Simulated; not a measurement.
An input meant for KF₂⁻ (charge -1, singlet; atoms displaced at random, 0.15 Å in each coordinate).

```yaml
crystal:
  periodic: [false, false, false]
  atoms:
    - {symbol: K, position_ang: [0.125797, -0.160847, 0.051002]}
    - {symbol: F, position_ang: [1.493677, -0.309901, 1.639942]}
    - {symbol: F, position_ang: [-1.711213, 0.219378, -1.878367]}
basis:
  gaussian: {orbitals: def2-TZVPD}
total_charge: -1
hamiltonian: {xc: {name: HSE06}, dispersion: d3bjatm}
scf: {max_iter: 3}
output: {forces: true}
```

```sh
$ dft run in.yaml --threads 4 --pin off --events-out ev --progress --plain --max-ram 3916MiB
```

It prints (some lines left out):

```
Error: invalid value for `basis.gaussian`: such a run doesn't read scf.max_iter; remove what it names
```

Question: What is wrong with this run?

Answer: The input holds a key that doesn't belong there. The input was rejected before any iteration.

Run time: the run behind this (3 atoms in its input) lasted 0.05 s of wall time on 4 threads of Arm Neoverse V2. The host was shared with other jobs. The program was a development build.
